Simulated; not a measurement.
Reactions of CH₆NO₂Sc, SMILES `C[O][Sc]([NH2])[OH]`.

Calculated with an electronic-structure code (gas phase, PBE0-D4/def2-TZVP geometries, no zero-point term in ΔE). CBS: MP2 limit from def2 TZ/QZ plus the TZ coupled-cluster correction, frozen cores. This one scheme is used for every species. DFT in def2-TZVPP. B3LYP here is the variant with VWN-RPA as its local correlation; programs differ in this. def2 core potentials past Kr. For Ga, I, Sc outer-core shells are correlated without core-valence functions, which leaves a few kJ/mol of doubt a bond. Scalar relativity is left out up to krypton. Each species was taken in one conformer, which may not be the lowest.

```json
{"reaction": "`C[O][Sc]([NH2])[OH]` + H₂O → `[NH2][Sc]([OH])[OH]` + CH₃OH", "ωB97M-V (kcal/mol)": "0.9", "PBE-D4 (kcal/mol)": "1.8", "PBE0-D4 (kcal/mol)": "1.6", "B3LYP-D4 (kcal/mol)": "1.7", "CCSD(T)/CBS(def2) (kcal/mol)": "2.1"}
{"reaction": "`C[O][Sc]([NH2])[OH]` + `C=C(F)S` → `C=C(F)SC` + `[NH2][Sc]([OH])[OH]`", "ωB97M-V (kcal/mol)": "-13.4", "PBE-D4 (kcal/mol)": "-12.8", "PBE0-D4 (kcal/mol)": "-13.0", "B3LYP-D4 (kcal/mol)": "-11.9", "CCSD(T)/CBS(def2) (kcal/mol)": "-13.6"}
{"reaction": "`C[O][Sc]([NH2])[OH]` + NH₃ → `[NH2][Sc]([NH2])[OH]` + CH₃OH", "ωB97M-V (kcal/mol)": "19.3", "PBE-D4 (kcal/mol)": "19.7", "PBE0-D4 (kcal/mol)": "19.3", "B3LYP-D4 (kcal/mol)": "20.1", "CCSD(T)/CBS(def2) (kcal/mol)": "20.0"}
{"reaction": "`C[O][Sc]([NH2])[OH]` + `Cl[SiH](Cl)I` → `[NH2][Sc]([OH])[Cl]` + `CO[SiH](Cl)I`", "ωB97M-V (kcal/mol)": "-14.8", "PBE-D4 (kcal/mol)": "-11.7", "PBE0-D4 (kcal/mol)": "-13.8", "B3LYP-D4 (kcal/mol)": "-14.3", "CCSD(T)/CBS(def2) (kcal/mol)": "-13.8"}
{"reaction": "`C[O][Sc]([NH2])[OH]` + H–F → `[NH2][Sc]([OH])[F]` + CH₃OH", "ωB97M-V (kcal/mol)": "-13.4", "PBE-D4 (kcal/mol)": "-13.1", "PBE0-D4 (kcal/mol)": "-12.8", "B3LYP-D4 (kcal/mol)": "-12.7", "CCSD(T)/CBS(def2) (kcal/mol)": "-10.0"}
{"reaction": "`C[O][Sc]([NH2])[OH]` + `O[SiH3]` → `[NH2][Sc]([OH])[O][SiH3]` + CH₃OH", "ωB97M-V (kcal/mol)": "-5.2", "PBE-D4 (kcal/mol)": "-4.2", "PBE0-D4 (kcal/mol)": "-5.1", "B3LYP-D4 (kcal/mol)": "-5.0", "CCSD(T)/CBS(def2) (kcal/mol)": "-5.6"}
{"reaction": "`C[O][Sc]([NH2])[OH]` + H₂O → `C[O][Sc]([OH])[OH]` + NH₃", "ωB97M-V (kcal/mol)": "-16.5", "PBE-D4 (kcal/mol)": "-15.6", "PBE0-D4 (kcal/mol)": "-15.8", "B3LYP-D4 (kcal/mol)": "-16.4", "CCSD(T)/CBS(def2) (kcal/mol)": "-16.0"}
{"reaction": "`C[O][Sc]([NH2])[OH]` + HCl → `[NH2][Sc]([OH])[Cl]` + CH₃OH", "ωB97M-V (kcal/mol)": "-12.0", "PBE-D4 (kcal/mol)": "-10.9", "PBE0-D4 (kcal/mol)": "-12.6", "B3LYP-D4 (kcal/mol)": "-11.0", "CCSD(T)/CBS(def2) (kcal/mol)": "-10.8"}
{"reaction": "`C[O][Sc]([NH2])[OH]` + `N[SiH2]O[SiH3]` → `[NH2][Sc]([OH])[O][SiH3]` + `CO[SiH2]N`", "ωB97M-V (kcal/mol)": "-1.5", "PBE-D4 (kcal/mol)": "-1.1", "PBE0-D4 (kcal/mol)": "-1.3", "B3LYP-D4 (kcal/mol)": "-0.9", "CCSD(T)/CBS(def2) (kcal/mol)": "-1.6"}
{"reaction": "`C[O][Sc]([NH2])[OH]` + `[OH][Ga]([SH])[SH]` → `C[O][Sc]([OH])[OH]` + `[NH2][Ga]([SH])[SH]`", "ωB97M-V (kcal/mol)": "-11.7", "PBE-D4 (kcal/mol)": "-10.4", "PBE0-D4 (kcal/mol)": "-11.5", "B3LYP-D4 (kcal/mol)": "-11.4", "CCSD(T)/CBS(def2) (kcal/mol)": "-12.5"}
```

Largest T1 diagnostic: 0.016, for `[NH2][Sc]([OH])[F]`.

Wall-clock times of runs on species here (2 to 11 atoms): PBE-D4/def2-TZVPP single point (21 runs), 0.2 to 4.7 s each on 2 to 4 threads, plus one NVIDIA H100 GPU for 2 of the runs; PBE0-D4/def2-TZVPP single point (21 runs), 0.15 to 7 s each on 2 to 4 threads, plus one NVIDIA H100 GPU for 2 of the runs; B97M-V/def2-TZVPP single point (20 runs), 0.45 to 20 s each on 2 to 4 threads, plus one NVIDIA H100 GPU for 2 of the runs; wB97M-V/def2-TZVPP single point (21 runs), 0.55 to 24 s each on 2 to 4 threads, plus one NVIDIA H100 GPU for 2 of the runs; CCSD(T)/def2-TZVPP single point (21 runs), 0.25 s to 8 min each on 2 to 4 threads, plus one NVIDIA H100 GPU for 4 of the runs; PBE0-D4/def2-TZVP vibrational analysis (20 runs), 0.8 s to 4.9 min each on 2 to 4 threads, plus one NVIDIA H100 GPU for 2 of the runs. They ran on various AMD EPYC, Arm Neoverse and Intel Xeon processors (where recorded). Some hosts and some GPUs were shared with other jobs. The program was a development build.
